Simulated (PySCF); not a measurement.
# How methods differ on the excitation energy of At

At [Xe] 4f14 5d10 6s2 6p5 (2P) → At [Xe] 4f14 5d10 6s1 6p5 7s1 (4P), as a difference of total energies. Calculation: PySCF 2.14, in aug-cc-pwCVTZ-DK3; the spin-free X2C one-electron Hamiltonian (Gaussian nucleus). Correlated levels: valence: [Xe] 4f14 5d10 frozen; valence and next inner shell: [Kr] 4d10 4f14 frozen. The calculations carry no spin-orbit coupling.

| method | excitation energy (cm⁻¹) |
| --- | --- |
| UHF | 161100 |
| LDA | 158550 |
| PBE | 156450 |
| PBE0 | 159420 |
| r2SCAN | 159520 |
| MP2 (valence) | 162120 |
| SCS-MP2 (valence) | 163160 |
| MP2 (valence and next inner shell) | 162270 |
| SCS-MP2 (valence and next inner shell) | 162800 |

A first-order spin-orbit estimate (lowest level to lowest level, LS coupling) adds -0.139 eV.

The upper state lies above the first ionisation limit, where it may autoionise and the basis confines it. A Rydberg-like electron needs more diffuse functions than a valence basis has.

The promoted electron is Rydberg-like, and one or two diffuse shells describe it only roughly, which tends to raise the upper state.
